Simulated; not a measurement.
The structure below was handed to an optimiser as a first guess. W(O)3 (intended: bonds W1–O2, W1–O3, W1–O4), all coordinates scaled by 0.88.

```xyz
4

W      0.0000     0.0000     0.0000
O      1.3652    -0.3083    -0.6029
O     -0.4631    -0.7339     1.2527
O     -0.9022     1.0422    -0.6498
```
Charge 0, spin multiplicity 3.

Calculation: B3LYP (VWN5)/def2-TZVP with def2 ECPs, unrestricted.

After 11 energy evaluations the energy has fallen by 643.8 kJ/mol and the intended bonds are there. The end point (Cs): minimum.

Final geometry:
Distances (Å): W1–O2 1.721, W1–O3 1.721, W1–O4 1.897; angles (°): O2–W1–O3 113.6, O2–W1–O4 116.5, O3–W1–O4 116.5.

At the end point <S²> = 2.01. The run left the plane of its flat start without a push: numerical noise or an electronic solution of lower symmetry broke it. Spin–orbit coupling is left out, which matters for heavy atoms. The multiplicity was held at 3; other spin states were not compared, and one may lie lower. Bonds are judged by distance (1.2 times the sum of covalent radii, 1.32 for bridging hydrogen, 1.5 where pieces are held stiffly; atoms across a flat four-ring of two O, N, S or halogen bridges, and doubly bridged s-block atoms, are not joined).
